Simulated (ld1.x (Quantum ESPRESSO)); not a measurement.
BLYP PAW dataset for Ir, scalar-relativistic all-electron reference.

```json
{
  "Element": "iridium (Ir)",
  "Generator": "ld1.x (Quantum ESPRESSO) 7.5",
  "Type": "PAW",
  "Functional": "BLYP",
  "Relativity": "scalar-relativistic",
  "Frozen core": "[Xe]",
  "Valence charge": "23",
  "Reference configuration": "4f14 5d7 6s2 6p0",
  "Partial waves": "6s (bound): rcut 1.50, rcutus 1.95 bohr; 6s channel at 0.4 Ry: rcut 1.50, rcutus 1.95 bohr; 6p (bound, empty): rcut 3.50, rcutus 4.05 bohr; 6p channel at 1.15 Ry: rcut 3.50, rcutus 4.05 bohr; 5d (bound): rcut 1.65, rcutus 2.10 bohr; 5d channel at 4.5 Ry: rcut 1.65, rcutus 2.10 bohr; 4f (bound): rcut 0.90, rcutus 1.05 bohr; 4f channel at -3.75 Ry: rcut 0.90, rcutus 1.05 bohr",
  "Local potential": "all-electron potential smoothed inside 2.60 bohr (lloc = -1)",
  "Core correction": "a·sin(br)/r model core, default radius (ld1.x builds one for every PAW set, though the input has nlcc=.false.)",
  "Augmentation charge": "PSQ, inside the norm-conserving radii"
}
```

All-electron outer shells of the reference configuration (BLYP, scalar-relativistic, ld1.x):

```
shell  level (eV)  outermost node (bohr)  outermost maximum (bohr)
   5s      -97.89                   0.50                      0.89
   4f      -62.00                      –                      0.39
   5p      -54.55                   0.54                      1.01
   5d       -7.00                   0.59                      1.31
   6s       -6.26                   1.17                      2.38
   6p       -1.21                   1.39                      3.56
```

(1) Does this generation succeed?

## Answers

(1) No. ld1.x (Quantum ESPRESSO) 7.5 stopped with "new_paw_hamiltonian: negative rho": the pseudo-density turned negative during the self-consistent test, most likely because a state had been found with a wrong node count and its wave set to zero before. Before that it printed "Warning: n=1, l=0 expected 0 nodes, found 1".

The calculation behind this lasted 0.98 s of wall time on one thread (processor not recorded).
